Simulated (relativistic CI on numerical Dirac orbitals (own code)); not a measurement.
Energy levels of Bk⁴⁺

These numbers are calculated, not measured: Dirac-Coulomb-Breit CI, KLI orbitals optimised for each configuration, QED by a radiative potential, valence Slater integrals scaled by 0.8 (own radial code, finite nucleus).

Configurations in the expansion (outside the closed core [Rn]): 5f⁷.

The lowest level is 5f⁷ ⁸S°7/2, with 76 % of that term; Hund's rules for 5f⁷ give ⁸S° with J = 7/2, in agreement.

```tsv
No.	Configuration	Term	J	E (cm⁻¹)	%	Landé g	jj configuration (%)
1	5f⁷	⁸S°	7/2	0.0	76	1.917	5f5/2^4 5f7/2^3 (35)
2	5f⁷	⁴D°	7/2	18104.1	18	1.281	5f7/2 (69)
3	5f⁷	⁶P°	5/2	22395.2	43	1.631	5f5/2^5 5f7/2^2 (53)
4	5f⁷	⁶I°	7/2	23364.9	40	0.882	5f5/2^5 5f7/2^2 (62)
5	5f⁷	⁶I°	9/2	24729.4	46	1.002	5f5/2^5 5f7/2^2 (70)
6	5f⁷	⁶P°	3/2	25017.6	58	2.126	5f5/2^4 5f7/2^3 (45)
7	5f⁷	⁶I°	17/2	26510.9	63	1.234	5f5/2^5 5f7/2^2 (48)
8	5f⁷	⁶I°	11/2	27222.1	66	1.061	5f5/2^4 5f7/2^3 (44)
9	5f⁷	⁶I°	13/2	28270.1	70	1.148	5f5/2^4 5f7/2^3 (41)
10	5f⁷	⁶I°	15/2	28680.0	76	1.210	5f5/2^4 5f7/2^3 (51)
11	5f⁷	⁶D°	9/2	29052.8	43	1.317	5f5/2^4 5f7/2^3 (66)
12	5f⁷	⁶D°	7/2	31506.7	30	1.426	5f5/2^5 5f7/2^2 (44)
13	5f⁷	⁶I°	7/2	33790.0	25	1.066	5f5/2^4 5f7/2^3 (44)
14	5f⁷	⁴G°	5/2	33794.4	21	0.981	5f5/2^5 5f7/2^2 (50)
15	5f⁷	⁶D°	1/2	34184.6	90	3.111	5f5/2^4 5f7/2^3 (50)
16	5f⁷	⁶D°	5/2	34546.2	34	1.580	5f5/2^4 5f7/2^3 (39)
17	5f⁷	⁶D°	3/2	34957.7	53	1.844	5f5/2^4 5f7/2^3 (49)
18	5f⁷	⁶G°	11/2	35683.3	32	1.298	5f5/2^4 5f7/2^3 (46)
19	5f⁷	⁶G°	9/2	36484.2	23	1.264	5f5/2^5 5f7/2^2 (51)
20	5f⁷	⁴N°	17/2	36683.5	32	0.994	5f5/2^4 5f7/2^3 (46)
21	5f⁷	⁶G°	3/2	37149.5	34	0.606	5f5/2^4 5f7/2^3 (60)
22	5f⁷	⁴H°	13/2	38941.9	22	1.102	5f5/2^5 5f7/2^2 (54)
23	5f⁷	⁴G°	11/2	39219.2	24	1.141	5f5/2^5 5f7/2^2 (55)
24	5f⁷	⁶G°	13/2	39883.4	42	1.275	5f5/2^4 5f7/2^3 (46)
25	5f⁷	⁴G°	9/2	39937.3	24	1.169	5f5/2^3 5f7/2^4 (40)
26	5f⁷	⁶G°	7/2	40617.3	30	1.111	5f5/2^4 5f7/2^3 (55)
27	5f⁷	⁴D°	1/2	40858.3	48	-0.244	5f5/2^4 5f7/2^3 (46)
28	5f⁷	⁴F°	7/2	41270.7	25	1.172	5f5/2^4 5f7/2^3 (46)
29	5f⁷	⁴N°	19/2	41880.3	50	1.033	5f5/2^4 5f7/2^3 (91)
30	5f⁷	⁴N°	23/2	42676.5	61	1.085	5f5/2^4 5f7/2^3 (87)
31	5f⁷	⁴L°	13/2	42714.8	35	1.020	5f5/2^4 5f7/2^3 (81)
32	5f⁷	⁶G°	5/2	43284.0	26	0.842	5f5/2^4 5f7/2^3 (63)
33	5f⁷	⁴L°	15/2	43321.0	19	1.097	5f5/2^5 5f7/2^2 (50)
34	5f⁷	⁴K°	11/2	44157.6	36	1.005	5f5/2^4 5f7/2^3 (79)
35	5f⁷	⁴L°	15/2	44168.5	41	1.094	5f5/2^4 5f7/2^3 (80)
36	5f⁷	⁴G°	9/2	44328.1	20	1.063	5f5/2^4 5f7/2^3 (49)
37	5f⁷	⁴N°	21/2	44447.9	72	1.056	5f5/2^4 5f7/2^3 (67)
38	5f⁷	⁴H°	7/2	44732.3	38	0.985	5f5/2^4 5f7/2^3 (54)
39	5f⁷	⁶F°	5/2	44909.3	26	1.053	5f5/2^4 5f7/2^3 (46)
40	5f⁷	⁶F°	3/2	45119.4	33	0.720	5f5/2^4 5f7/2^3 (47)
41	5f⁷	⁴H°	11/2	45608.7	29	1.156	5f5/2^4 5f7/2^3 (77)
42	5f⁷	⁴N°	17/2	45936.3	36	1.026	5f5/2^3 5f7/2^4 (62)
43	5f⁷	⁴H°	9/2	46074.7	19	1.121	5f5/2^4 5f7/2^3 (54)
44	5f⁷	⁶H°	5/2	46077.4	23	0.978	5f5/2^3 5f7/2^4 (46)
45	5f⁷	⁴H°	9/2	46675.8	36	1.092	5f5/2^4 5f7/2^3 (53)
```

Energies count from the lowest computed level; ° marks odd parity. Filled j subshells are mostly left out of the jj labels.

The mean weight of the leading LS term, summed over parents, in these 45 levels is 40 %, and that of the leading jj configuration (from the same eigenvectors) 55 %, so jj coupling describes them better and the LS labels are nominal.

One configuration and one scale for all Slater integrals: terms of lower spin can come out thousands of cm⁻¹ low, and their order can be wrong.

LS names give the leading component of a level, which can be under half, so a name can repeat, a term be missing and a line seem to break the LS rules.

The calculation behind this took 0.53 s of wall time on one thread (processor not recorded).
